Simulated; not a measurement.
The numbers below are computed, except where a source is named.
At XXXVII, configuration [Kr] 4d10 4f3. Code: a radial shooting solver on a logarithmic mesh with Libxc functionals. Model: scalar-relativistic Kohn-Sham, PBE, spin-unpolarised, spherical densities, point nucleus.

X-ray form factor f0, the Fourier transform of the density (f0(0) = 49):

sin(theta)/lambda (1/angstrom),f0 (electrons)
0.05,48.932
0.1,48.730
0.15,48.396
0.2,47.934
0.25,47.349
0.3,46.650
0.4,44.943
0.5,42.891
0.6,40.584
0.8,35.580
1,30.622
1.25,25.226
1.5,21.100
2,16.159

The calculation behind this needed 0.12 s (wall time) on one thread (processor not recorded).
